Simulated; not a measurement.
Isolated molecules relaxed with PBE0-D4/def2-TZVP; ΔE leaves out vibrations. CCSD(T)/CBS adds triple-zeta CCSD(T) − MP2 to the extrapolated MP2 energy (def2 sets, frozen cores). Functionals use def2-TZVPP. Elements past krypton have def2 core potentials. For Sn outer-core shells are correlated without core-valence functions, which leaves a few kJ/mol of doubt a bond. Scalar relativity is left out up to krypton. Each species was taken in one conformer, which may not be the lowest.

`[SiH3][SnH]([SiH3])[SiH3]` + `[OH][Zn][O][SiH3]` → `[SiH3][O][Zn][O][SiH3]` + `[SiH3][SnH2][SiH3]`  (cleavage of the Si–Sn bond)

(1) Is it downhill or uphill in electronic energy at CCSD(T)/CBS, and by how much? (Estimate.)

(2) What do these levels give: r2SCAN-D4, B97M-V, PBE0-D4, r2SCANh-D4, r2SCAN0-D4, CAM-B3LYP-D4, r2SCAN0, RPA@PBE/def2-TZVPP, CCSD/def2-TZVPP, CCSD(T)/def2-TZVPP, MP2/CBS(def2), CCSD/CBS(def2)? (An estimate is asked.)

Largest T1 diagnostic among the species: 0.016.

Results:

(1) The program gave: Downhill: ΔE = -16.4 kcal/mol.

(2) The program gave: r2SCAN-D4 -15.7, B97M-V -19.0, PBE0-D4 -13.3, r2SCANh-D4 -16.1, r2SCAN0-D4 -16.7, CAM-B3LYP-D4 -19.0, r2SCAN0 -17.0, RPA@PBE/def2-TZVPP -18.2, CCSD/def2-TZVPP -18.8, CCSD(T)/def2-TZVPP -17.7, MP2/CBS(def2) -15.9, CCSD/CBS(def2) -17.5 kcal/mol.

From BLYP to BHLYP (50 % exact exchange), in def2-TZVPP and without D4, ΔE moves by −5.0 kcal/mol. At CCSD(T), def2-SVP lies −3.5 kcal/mol from the extrapolated value and def2-TZVPP −1.3 kcal/mol. In def2-TZVPP, CCSD(T) changes the Hartree–Fock value by +7.8 kcal/mol (the triples alone add +1.1 kcal/mol) and MP2 by +8.3 kcal/mol.

Wall-clock times of runs on species here (8 to 14 atoms): PBE0-D4/def2-TZVPP single point (4 runs), 2 to 5.5 s each on 2 to 4 threads, plus one NVIDIA H100 GPU for one of the runs; CCSD(T)/def2-TZVPP single point (2 runs), 67 s to 16 min each on 4 threads. They ran on AMD EPYC 7R13 or Arm Neoverse V2 (where recorded). Some hosts and some GPUs were shared with other jobs. The program was a development build.
